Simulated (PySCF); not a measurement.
## Finite-field polarisability of C²⁺ (carbon, charge +2)

[He] 2s2, closed-shell 1S. Calculation: PySCF 2.14, in ANO-RCC-VTZP (4s3p2d1f, 30 functions); scalar relativity by spin-free X2C-1e. Frozen: 1s2. Energy changes in a uniform field (μhartree):

| axis | F (au) | HF | MP2 | CCSD | CCSD(T) |
| --- | --- | --- | --- | --- | --- |
| x | 0.0067 | -100.568 | -95.055 | -85.415 | -85.415 |
| x | 0.0134 | -402.273 | -380.236 | -341.706 | -341.706 |

**Question.** Derive α along x at CCSD(T) from the two fields.

**Answer.** With ΔE = −αF²/2 − γF⁴/24, α = −(16 ΔE(F) − ΔE(2F))/(6F²) = 3.805 bohr³.

**Question.** And the mean polarisability at each level?

**Answer.** HF 4.481, MP2 4.235, CCSD 3.805, CCSD(T) 3.805 bohr³.

The basis has no added diffuse functions, which lowers α.
